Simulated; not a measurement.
Cf2+, configuration [Rn] 5f8.75 7p1.25 (fractional occupations, a model configuration).

Method: scalar-relativistic Kohn-Sham, SCAN, spin-unpolarised, spherical densities, finite nucleus; meta-GGA in the generalised Kohn-Sham scheme; Fermi nuclear charge, rms radius 5.84 fm (estimated from 0.836 A^(1/3) + 0.57 fm); computed with a radial shooting solver on a logarithmic mesh with Libxc functionals.

Energy parts (eV):
| part | energy |
|---|---|
| total | -895705.83 |
| kinetic | 1082826.26 |
| electron-nucleus | -2292149.77 |
| Hartree | 328050.63 |
| exchange-correlation | -14432.95 |

Orbitals (lengths in bohr, moments of r in powers of bohr; r(90%) holds 90 % of the orbital's charge):
orbital  occ.  eigenvalue (eV)  r(90%)
1s          2        -135651.7  0.0231
2s          2        -26058.03  0.0815
2p          6        -21139.03  0.0809
3s          2        -6746.582   0.197
3p          6        -5396.475   0.210
3d         10        -4332.839   0.198
4s          2        -1808.128   0.412
4p          6        -1366.947   0.452
4d         10        -959.9957   0.479
4f         14        -544.6079   0.485
5s          2        -431.5829   0.830
5p          6        -291.4501   0.944
5d         10        -153.2115    1.12
5f       8.75         -27.8029    1.77
6s          2         -79.3286    1.83
6p          6         -46.2814    2.29
7p       1.25         -12.4533    5.75

The highest occupied level is 7p at -12.453 eV. The density falls to 0.001 e/bohr^3 at r = 4.84 bohr. Summed over all electrons, <r^2> = 71.55 bohr^2, which gives a Langevin (diamagnetic) susceptibility term of -56.7 x 10^-6 cm^3/mol.

The calculation behind this took 0.33 s of wall time on one thread (processor not recorded).
